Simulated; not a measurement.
The numbers below are computed, except where a source is named.
All-electron atom: Lr87+ in [Ne] 3s2 3p4.

Level of theory: Dirac Kohn-Sham, relativistic LDA (MacDonald-Vosko exchange, VWN5 correlation), spin-unpolarised, spherical densities, finite nucleus; open shells fill j = l - 1/2 first; Fermi nuclear charge, rms radius 5.95 fm (estimated from 0.836 A^(1/3) + 0.57 fm) (a radial shooting solver on a logarithmic mesh with Libxc functionals).

Energy parts (hartree):
part                       energy
total                 -27029.4247
kinetic                38065.0506
electron-nucleus      -66985.6990
Hartree                 2055.4351
exchange-correlation    -164.2113

Orbitals (lengths in bohr, moments of r in powers of bohr):
| orbital | occ. | eigenvalue (hartree) | <r> |
|---|---|---|---|
| 1s1/2 | 2 | -5904.349 | 0.01150 |
| 2s1/2 | 2 | -1400.904 | 0.04692 |
| 2p1/2 | 2 | -1371.750 | 0.03725 |
| 2p3/2 | 4 | -1120.838 | 0.04871 |
| 3s1/2 | 2 | -556.7212 | 0.1170 |
| 3p1/2 | 2 | -545.9028 | 0.1082 |
| 3p3/2 | 2 | -477.2682 | 0.1257 |

The highest occupied level is 3p3/2 at -12987.1 eV. The density falls to 0.001 e/bohr^3 at r = 0.40 bohr. Summed over all electrons, <r^2> = 0.1168 bohr^2, which gives a Langevin (diamagnetic) susceptibility term of -0.0925 x 10^-6 cm^3/mol. For comparison, the ionisation energy in NIST's Atomic Spectra Database is 13090 eV (theoretical). In exact Kohn-Sham theory the highest level is minus the ionisation energy, but local and semilocal functionals leave it too shallow, through self-interaction and a potential that decays too fast; potentials with the right tail come closer. The electron density at the nucleus is 1.531e+07 e/bohr^3.

Beside tabulated values, note that spin-unpolarised runs miss the spin-polarisation part of the exchange energy of open shells.

Timing: the run behind this took 0.04 s (wall time) on one thread (processor not recorded).
